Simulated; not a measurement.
Reactions of `[OH][SbH][SiH2][SeH]`.

Computed with an electronic-structure code on PBE0-D4/def2-TZVP structures; ΔE is electronic, products minus reactants. CCSD(T)/CBS is the MP2 limit (def2-TZVPP, def2-QZVPP) plus CCSD(T) − MP2 in def2-TZVPP, frozen cores. This one scheme is used for every species. def2 core potentials past Kr. For Sb, Se, Sn outer-core shells are correlated without core-valence functions, which leaves a few kJ/mol of doubt a bond. Scalar relativity is left out up to krypton. One conformer a species, not always the lowest.

(1) Order these by ΔE at CCSD(T)/CBS, lowest first. (Best estimate.)
A. `[OH][SbH][SiH2][SeH]` + `N=C(N)O` → `N=C(O)[SiH2][SeH]` + `[NH2][SbH][OH]`
B. `[OH][SbH][SiH2][SeH]` + `[SiH3]NP` → `P[SiH2][SeH]` + `[OH][SbH][NH][SiH3]`
C. `[OH][SbH][SiH2][SeH]` + NH₃ → `N[SiH2][SeH]` + `[OH][SbH2]`
D. `[OH][SbH][SiH2][SeH]` + `C[SiH2]F` → `[OH][SbH][SiH3]` + `C[SiH](F)[SeH]`
E. `[OH][SbH][SiH2][SeH]` + `[NH2][SnH2][Cl]` → `[Cl][SnH2][SeH]` + `N[SiH2][SbH][OH]`
F. `[OH][SbH][SiH2][SeH]` + `[NH2][AlH][OH]` → `[NH2][SbH][OH]` + `[OH][AlH][SiH2][SeH]`
G. `[OH][SbH][SiH2][SeH]` + `[SiH3]B1CN1` → `[SiH3]B1NC1[SeH]` + `[OH][SbH][SiH3]`
H. `[OH][SbH][SiH2][SeH]` + H₂ → `[OH][SbH][SiH3]` + H₂Se

Largest T1 diagnostic: 0.014, for `[NH2][SbH][OH]`.

Results:

(1) E (-11.1 kcal/mol), B (-6.4 kcal/mol), C (-2.8 kcal/mol), D (+0.1 kcal/mol), A (+8.5 kcal/mol), H (+12.6 kcal/mol), G (+24.4 kcal/mol), F (+28.7 kcal/mol).

Wall-clock times of runs on species here (2 to 11 atoms): PBE0-D4/def2-TZVPP single point (22 runs), 0.05 to 4.9 s each; MP2/def2-QZVPP single point (17 runs), 4.6 to 34 s each; PBE0-D4/def2-TZVP relaxation (22 runs), 0.15 s to 1.9 min each; PBE0-D4/def2-TZVP vibrational analysis (18 runs), 0.15 s to 2.6 min each. They ran on 2 to 4 threads of various AMD EPYC and Arm Neoverse processors (where recorded). Some hosts were shared, and the program was a development build.
